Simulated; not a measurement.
```yaml
crystal:
  periodic: [false, false, false]
  atoms:
    - {symbol: N, position_ang: [-0.892136, 1.435077, 0.289552]}
    - {symbol: C, position_ang: [0.100964, 0.701805, 0.608795]}
    - {symbol: Al, position_ang: [0.497753, -0.993348, -0.317112]}
    - {symbol: F, position_ang: [-0.597531, -1.308503, -1.512750]}
    - {symbol: H, position_ang: [-1.424687, 1.027203, -0.483470]}
    - {symbol: H, position_ang: [0.711118, 1.090558, 1.435428]}
    - {symbol: H, position_ang: [1.665718, -2.020891, -0.066244]}
basis:
  gaussian: {orbitals: aug-pcseg-2}
hamiltonian: {xc: {name: revPBE}, dispersion: d3bj}
scf: {lower_state_search: light}
```

```sh
$ dft run in.yaml --threads 2 --pin off --events-out ev --progress --plain --max-ram 4352MiB
```

Shortened log:

```
Functional definition: revPBE
1078 factors; their error is unknown
mean field evaluation 1: about -11879.4880 eV, gradient 7.2e1 eV
mean field evaluation 2: about -11803.8877 eV, gradient 1.6e2 eV
mean field evaluation 4: about -11889.3881 eV, gradient 1.9e1 eV
mean field evaluation 8: about -11890.1875 eV, gradient 1.1e-1 eV
mean field evaluation 16: about -11890.1460 eV, gradient 4.0e-4 eV
mean field -11890.14595626 eV, -436.9548044621 hartree, gradient 3.1e-5 eV, S^2 0.000000; 0 other end points of the search recorded, 0 dependent functions left out
reference -11890.14603155 eV, -436.9548072290 hartree; 19, 19 occupied and 238, 238 virtual orbitals, 1078 factors
Total energy: -11890.42292542 eV, -436.9649828910 hartree
```

Run time 9.5 s (2 threads of an Intel Xeon on a shared host); peak host memory 0.32 GiB.
